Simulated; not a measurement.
`[SiH3]B1C[SiH]1[SiH3]` + `NCCS` → `NCC([SiH3])S` + `[SiH3]B1C[SiH2]1`  (formal exchange of groups at the Si–Si bond)

Calculated with an electronic-structure code (gas phase, PBE0-D4/def2-TZVP geometries, no zero-point term in ΔE). CCSD(T)/CBS is the MP2 limit (def2-TZVPP, def2-QZVPP) plus CCSD(T) − MP2 in def2-TZVPP, frozen cores. One conformer a species, not always the lowest.

`[SiH3]B1C[SiH]1[SiH3]`:

Cartesian coordinates in Å:
```
Si 2.464 0.532 -1.478
B 0.815 -0.123 -0.586
C 0.465 -1.144 0.441
Si -0.535 0.626 0.553
Si -2.757 -0.002 0.803
H 3.647 -0.356 -1.292
H 2.192 0.633 -2.940
H 2.821 1.895 -0.992
H 1.216 -1.667 1.031
H -0.487 -1.678 0.462
H -0.115 1.724 1.470
H -3.099 -0.274 2.225
H -2.972 -1.239 0.005
H -3.654 1.072 0.299
```

`NCCS`:

```xyz
11

N     0.312    0.786   -1.286
C    -0.530    0.519   -0.139
C     0.286   -0.070    0.993
S     1.041   -1.671    0.596
H     0.742   -0.079   -1.596
H    -0.230    1.152   -2.057
H    -0.955    1.468    0.209
H    -1.380   -0.153   -0.346
H     1.133    0.584    1.215
H    -0.312   -0.170    1.900
H    -0.105   -2.367    0.510
```

`NCC([SiH3])S`:

Cartesian coordinates in Å:
```
N 1.416 0.897 0.044
C 0.237 0.877 0.890
C -0.854 0.052 0.228
Si -0.253 -1.674 -0.265
S -1.591 0.873 -1.220
H 1.242 1.468 -0.775
H 2.208 1.300 0.527
H 0.507 0.390 1.834
H -0.155 1.875 1.138
H -1.695 -0.068 0.918
H -1.443 -2.553 -0.418
H 0.474 -1.643 -1.557
H 0.621 -2.237 0.800
H -0.715 0.445 -2.144
```

`[SiH3]B1C[SiH2]1`:

```xyz
11

Si   -0.303    1.204    1.582
B     0.398    0.182    0.030
C     0.681   -1.251   -0.244
Si   -0.178   -0.187   -1.748
H    -1.721    1.601    1.348
H    -0.237    0.459    2.872
H     0.491    2.456    1.735
H     1.372   -1.616   -1.010
H     0.431   -2.047    0.455
H     0.680   -0.551   -2.899
H    -1.615   -0.250   -2.121
```

```csv
level,ΔE (kcal/mol)
SCS-MP2/def2-TZVPP,2.5
CCSD/def2-TZVPP,4.0
```

(1) What does CCSD(T)/CBS give? (Best estimate.)

Largest T1 diagnostic among the species: 0.015.

Results:

(1) Computed: +3.9 kcal/mol. The listed levels differ from it by -1.4, 0.1 kcal/mol.

In def2-TZVPP, CCSD(T) changes the Hartree–Fock value by −1.0 kcal/mol (the triples alone add −0.1 kcal/mol) and MP2 changes it by −2.6 kcal/mol. The D4 term adds −1.6 kcal/mol with B3LYP and −0.8 kcal/mol with PBE0; it sums over pairs of atoms, weighted by their polarisabilities, and B3LYP, whose exchange is more repulsive, gets the larger term.

B3LYP here is the variant with VWN-RPA as its local correlation; programs differ in this.

CCSD(T)/CBS has its own doubt, a few kJ/mol and more with outer-core shells, so smaller differences from it don't rank the levels.

Wall-clock times of runs on species here (11 to 14 atoms): PBE0-D4/def2-TZVPP single point (4 runs), 3.3 to 4.5 s each; MP2/def2-QZVPP single point (4 runs), 24 to 44 s each; PBE0-D4/def2-TZVP relaxation (4 runs), 25 to 62 s each; PBE0-D4/def2-TZVP vibrational analysis (3 runs), 2.5 to 4.2 min each; CCSD(T)/def2-TZVPP single point (4 runs), 4.6 to 13 min each. They ran on 2 to 4 threads of various AMD EPYC, Arm Neoverse and Intel Xeon processors. The hosts were shared with other jobs. The program was a development build.
